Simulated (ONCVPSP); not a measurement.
# How hard is this Fr ONCV potential?

- Element: francium
- Generator: ONCVPSP 4.0.1
- Type: optimised norm-conserving Vanderbilt (ONCV)
- Functional: PW91
- Relativity: scalar-relativistic
- Frozen core: [Xe] 4f14 5d10
- Valence charge: 9
- Reference configuration: 6s2 6p6 7s0.5 (charge +0.5)
- Partial waves: 6s+7s: rc 3.10 bohr, ncon 5, nbas 9, qcut 3.5 1/bohr, 3 projectors, debl 4 Ha; 6p: rc 3.40 bohr, ncon 4, nbas 7, qcut 4.7 1/bohr, 2 projectors, debl 2 Ha; d scattering state at 0.18 Ha: rc 3.25 bohr, ncon 4, nbas 7, qcut 3.4 1/bohr, 2 projectors, debl 2.4 Ha
- Local potential: polynomial inside 2.00 bohr (lpopt 5, dvloc0 2 Ha)
- Core correction: polynomial model core, fcfact 0.2

In the d channel the program set the typed energies aside and used 0.050, 2.450 Ha.

Problem. For each optimised wave give the share of its norm inside rc, the residual kinetic energy above qcut (Ha) and the cutoffs (Ha) for errors of 10, 1, 0.1 and 0.01 mHa per electron.

Solution.

| wave | norm inside rc | residual KE | 10 mHa | 1 mHa | 0.1 mHa | 0.01 mHa |
| --- | --- | --- | --- | --- | --- | --- |
| 6s | 0.976 | 8.8e-05 | 1.8 | 4.6 | 6.0 | 21.5 |
| 7s | 0.099 | 7.4e-05 | 1.4 | 4.2 | 5.9 | 15.9 |
| s projector 3 | 0.125 | 7.0e-02 | 9.4 | 32.3 | 38.2 | 42.0 |
| 6p | 0.916 | 1.9e-08 | 2.2 | 3.1 | 5.5 | 7.5 |
| p projector 2 | 0.198 | 8.4e-07 | 3.1 | 6.8 | 8.7 | 9.9 |
| d projector 1 | 0.147 | 1.7e-06 | 1.6 | 2.5 | 3.3 | 4.0 |
| d projector 2 | 0.213 | 2.0e-03 | 4.3 | 6.5 | 18.7 | 22.4 |

The occupied waves need 4.6 Ha and 6.0 Ha for 1 and 0.1 mHa. The cutoffs count occupied waves only; projector 3 of the s channel, the hardest unoccupied one, needs 32 Ha at the loose tolerance.

Time and hardware: the ONCVPSP run behind this took 8.7 s (wall time) on one thread (processor not recorded).
